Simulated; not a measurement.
The numbers below are computed, except where a source is named.
Species: Se II. Configuration: [Ar] 3d10 4s2 4p3 (the NIST ground configuration).

Level of theory: Dirac Kohn-Sham, PBE, spin-unpolarised, spherical densities, point nucleus; open shells fill j = l - 1/2 first (a radial shooting solver on a logarithmic mesh with Libxc functionals).

Energy parts (hartree):
total: -2429.72860
kinetic: 2488.04239
electron-nucleus: -5854.50159
Hartree: 1024.34328
exchange-correlation: -87.61267

Orbitals (lengths in bohr, moments of r in powers of bohr; <r^-3> diverges for s and p1/2; r(max) is where P^2 peaks; r(90%) holds 90 % of the orbital's charge):
| orbital | occ. | eigenvalue (hartree) | <r^-3> | <1/r> | r(max) | r(90%) |
|---|---|---|---|---|---|---|
| 1s1/2 | 2 | -459.7872 | - | 34.56 | 0.02880 | 0.0788 |
| 2s1/2 | 2 | -59.41849 | - | 7.685 | 0.1645 | 0.303 |
| 2p1/2 | 2 | -53.34251 | - | 7.650 | 0.1296 | 0.276 |
| 2p3/2 | 4 | -51.80780 | 1177 | 7.414 | 0.1327 | 0.281 |
| 3s1/2 | 2 | -8.22379 | - | 2.499 | 0.5024 | 0.856 |
| 3p1/2 | 2 | -6.14608 | - | 2.378 | 0.4947 | 0.892 |
| 3p3/2 | 4 | -5.93022 | 167.1 | 2.322 | 0.5033 | 0.907 |
| 3d3/2 | 4 | -2.35105 | 20.41 | 2.041 | 0.4512 | 1.04 |
| 3d5/2 | 6 | -2.31815 | 19.77 | 2.026 | 0.4540 | 1.05 |
| 4s1/2 | 2 | -0.98365 | - | 0.7579 | 1.496 | 2.59 |
| 4p1/2 | 2 | -0.57450 | - | 0.6239 | 1.732 | 3.19 |
| 4p3/2 | 1 | -0.55829 | 12.60 | 0.6116 | 1.763 | 3.24 |

The highest occupied level is 4p3/2 at -15.192 eV. The density falls to 0.001 e/bohr^3 at r = 3.90 bohr. For comparison, the ionisation energy in NIST's Atomic Spectra Database is 21.20 eV (measured). In exact Kohn-Sham theory the highest level is minus the ionisation energy, but local and semilocal functionals leave it too shallow, through self-interaction and a potential that decays too fast; potentials with the right tail come closer.

Beside tabulated values, note that spin-unpolarised runs miss the spin-polarisation part of the exchange energy of open shells.

Cost: the calculation behind this took 0.1 s of wall time on one thread (processor not recorded).
